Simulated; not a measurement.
Reactions of `CCC(C)(C)O`.

Gas-phase electronic energies from the program, PBE0-D4/def2-TZVP geometries. CBS: MP2 limit from def2 TZ/QZ plus the TZ coupled-cluster correction, frozen cores. DFT in def2-TZVPP. B3LYP here is the variant with VWN-RPA as its local correlation; programs differ in this. def2 core potentials past Kr. For Ge, Zr outer-core shells are correlated without core-valence functions, which leaves a few kJ/mol of doubt a bond. Scalar relativity is left out up to krypton. One conformer a species, not always the lowest.

```
                                                                              reaction  ωB97M-V (kJ/mol)  B2PLYP (kJ/mol)  PBE-D4 (kJ/mol)  B3LYP-D4 (kJ/mol)
                    `CCC(C)(C)O` + `CO[SiH2][AlH2]` → `CO[SiH2][AlH][CH3]` + `CCC(C)O`               -31              -34              -37                -34
                `CCC(C)(C)O` + `C[O][GeH]([OH])[F]` → `C[O][GeH]([F])[O]C` + `CCC(C)O`                69               61               64                 60
                                                             `CCC(C)(C)O` → `CCC(C)CO`                24               21               20                 21
                         `CCC(C)(C)O` + `N[Si](N)(F)F` → `CN[Si](N)(F)F` + `CC(C)(C)O`                37               33               33                 32
`CCC(C)(C)O` + `[NH2][Zr]([Cl])([Cl])[Cl]` → `C[NH][Zr]([Cl])([Cl])[Cl]` + `CC(C)(C)O`                30               23               24                 23
```

Problem. Give the CCSD(T)/CBS values in the same order. (Best estimate.)

Solution. The calculation gave: -29, 71, 24, 39, 28 kJ/mol.

Largest T1 diagnostic: 0.015, for `[NH2][Zr]([Cl])([Cl])[Cl]`.

Wall times of runs on species here (7 to 18 atoms): PBE-D4/def2-TZVPP single point (12 runs), 1.8 to 13 s each on 2 to 4 threads, plus one NVIDIA H100 GPU for 4 of the runs; CCSD(T)/def2-TZVPP single point (12 runs), 7 s to 17 min each on 2 to 4 threads, plus one NVIDIA H100 GPU for 5 of the runs. They ran on various AMD EPYC, Arm Neoverse and Intel Xeon processors (where recorded). Some hosts and some GPUs were shared, and the program was a development build.
